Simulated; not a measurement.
`C#[C][GeH2][GaH2]` + H₂O → `[OH][GaH2]` + `C#[C][GeH3]` at 500 K and 1 bar (formal hydrolysis of a Ga–Ge bond).

Calculated with an electronic-structure code (gas phase, PBE0-D4/def2-TZVP geometries, no zero-point term in ΔE). CCSD(T)/CBS adds triple-zeta CCSD(T) − MP2 to the extrapolated MP2 energy (def2 sets, frozen cores). This one scheme is used for every species. For Ga, Ge outer-core shells are correlated without core-valence functions, which leaves a few kJ/mol of doubt a bond. Scalar relativity is left out up to krypton.

| species | CCSD(T)/CBS energy (Eh) | H − E (kJ/mol) | S (J/(mol·K)) |
| --- | --- | --- | --- |
| `C#[C][GeH2][GaH2]` | -4079.08460 | 173.8 | 437.8 |
| H₂O | -76.37941 | 73.2 | 206.3 |
| `[OH][GaH2]` | -2000.92981 | 96.0 | 296.8 |
| `C#[C][GeH3]` | -2154.54588 | 143.0 | 326.0 |

H − E and S are ideal-gas, rigid-rotor, harmonic terms from PBE0-D4/def2-TZVP. 1 Eh = 2625.50 kJ/mol, R = 8.31446 J/(mol·K).

Q: By hand: ΔE, ΔH, ΔS and ΔG.

A: ΔE = (-2000.92981) + (-2154.54588) − (-4079.08460) − (-76.37941) = -0.01168 Eh = -30.7 kJ/mol. Δ(H − E) = 96.0 + 143.0 − 173.8 − 73.2 = -8.0, so ΔH = -38.7 kJ/mol. ΔS = 296.8 + 326.0 − 437.8 − 206.3 = -21.3 J/(mol·K). ΔG = -38.7 − 500 × (-21.3)/1000 = -28.1 kJ/mol.

Q: By hand: the equilibrium constant, and the temperature at which ΔG would vanish if ΔH and ΔS stayed fixed.

A: log₁₀ K = −ΔG/(RT ln 10) = 2.9. ΔG = 0 at ΔH/ΔS = 1817 K.

ΔH outweighs TΔS. A doubt of 5 kJ/mol in ΔE shifts log₁₀ K by 0.5 here. Modes under 60 cm⁻¹, often nearly free rotors, make the harmonic entropy too high. These are equilibria of isolated gas molecules and say nothing of rates. Largest T1 diagnostic: 0.015 (customary marks: 0.02 for closed shells, 0.045 for open ones).

Wall times of runs on species here (3 to 9 atoms): PBE0-D4/def2-TZVP relaxation (4 runs), 0.8 to 83 s each; PBE0-D4/def2-TZVP vibrational analysis (4 runs), 0.8 s to 2 min each. They ran on 2 to 4 threads of Arm Neoverse V2 (where recorded). Some hosts were shared, so the times are rough. The program was a development build.
